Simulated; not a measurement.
Reactions of CH3ClF2Ge (`[CH3][Ge]([F])([F])[Cl]`).

Program: an electronic-structure code. Geometries: PBE0-D4/def2-TZVP. ΔE: electronic, gas phase. CBS: MP2 limit from def2 TZ/QZ plus the TZ coupled-cluster correction, frozen cores. This one scheme is used for every species. Functionals use def2-TZVPP. Triplets are unrestricted, without spin–orbit coupling. Elements past krypton have def2 core potentials. For Br, Ge, In outer-core shells are correlated without core-valence functions, which leaves a few kJ/mol of doubt a bond. Scalar relativity is left out up to krypton. Each species was taken in one conformer, which may not be the lowest.

```csv
reaction,PBE0-D4 (eV)
`[CH3][Ge]([F])([F])[Cl]` + NH₃ → `[CH3][Ge]([NH2])([F])[F]` + HCl,0.59
`[CH3][Ge]([F])([F])[Cl]` + HBr → `[CH3][Ge]([F])([F])[Br]` + HCl,-0.07
`[CH3][Ge]([F])([F])[Cl]` + SiH₄ → `[CH3][Ge]([F])([SiH3])[Cl]` + H–F,0.47
`[CH3][Ge]([F])([F])[Cl]` + `CB[SiH3]` → `[CH3][GeH]([F])[Cl]` + `CB(F)[SiH3]`,-0.79
`[CH3][Ge]([F])([F])[Cl]` + `NB(S)Cl` → `[CH3][Ge]([NH2])([F])[Cl]` + `FB(S)Cl`,0.29
`[CH3][Ge]([F])([F])[Cl]` + NH₃ → `[CH3][Ge]([NH2])([F])[Cl]` + H–F,0.48
`[CH3][Ge]([F])([F])[Cl]` + `[NH2][In]([Cl])[Cl]` → `C[NH][In]([Cl])[Cl]` + `[F][GeH]([F])[Cl]`,1.01
`[CH3][Ge]([F])([F])[Cl]` + H₂ → `[F][GeH]([F])[Cl]` + CH₄,-0.15
`[CH3][Ge]([F])([F])[Cl]` + H₂ → `[CH3][GeH]([F])[Cl]` + H–F,0.49
`[CH3][Ge]([F])([F])[Cl]` → `[CH2]` (triplet) + `[F][GeH]([F])[Cl]`,5.05
```

Q: Give the CCSD(T)/CBS values in the same order. (An estimate is asked.)

A: The calculation gave: 0.52, -0.07, 0.53, -0.76, 0.28, 0.46, 1.04, -0.10, 0.51, 5.11 eV.

Largest T1 diagnostic: 0.013, for `C[NH][In]([Cl])[Cl]`.

Wall-clock times of runs on species here (2 to 11 atoms): PBE0-D4/def2-TZVPP single point (21 runs), 0.05 to 7.5 s each on 2 to 4 threads, plus one NVIDIA H100 GPU for one of the runs; PBE0-D4/def2-TZVP vibrational analysis (21 runs), 0.15 s to 5 min each on 2 to 4 threads, plus one NVIDIA H100 GPU for one of the runs. They ran on various AMD EPYC and Arm Neoverse processors (where recorded). Some hosts and some GPUs were shared, and the program was a development build.
